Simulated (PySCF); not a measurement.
## Effect of structural changes

Computed with PySCF 2.14.0, TDA LC-wPBE/def2-SVP excited states, vertical, gas phase. Geometry: GFN2-xTB.

Each molecule in one low-energy conformer. The parent is B1c2ccccc2-c2ccccc21.

(1) How does the vertical S1–T1 gap change along this series?
- B1c2ccccc2-c2ccccc21 (base)
- C#Cc1cccc2c1-c1ccccc1B2 (H replaced by ethynyl)
- B1c2ccccc2-c2cccnc21 (CH replaced by N)

Results:

(1) 
| molecule | S1 (eV) | S1 from | f(S1) | T1 (eV) | T1 from | S1 − T1 (eV) | S0–T1 spin-orbit coupling (cm⁻¹) | S1–T1 spin-orbit coupling (cm⁻¹) |
| --- | --- | --- | --- | --- | --- | --- | --- | --- |
| B1c2ccccc2-c2ccccc21 | 3.45 | HOMO→LUMO | 0.001 | 2.53 | HOMO→LUMO | 0.91 | 0.02 | 0.00 |
| C#Cc1cccc2c1-c1ccccc1B2 | 3.46 | HOMO→LUMO | 0.003 | 2.52 | HOMO→LUMO | 0.94 | 0.01 | 0.00 |
| B1c2ccccc2-c2cccnc21 | 3.45 | HOMO→LUMO | 0.000 | 2.53 | HOMO→LUMO | 0.92 | 0.02 | 0.00 |

The vertical S1–T1 gap is lowest for B1c2ccccc2-c2ccccc21 and highest for C#Cc1cccc2c1-c1ccccc1B2.

Run times: 3 timed runs behind this (inputs of 21 to 24 atoms) needed 96 s to 2.9 min of wall time each, on one thread of Arm Neoverse V1 or Arm Neoverse V2. The hosts were shared, so the times are rough.
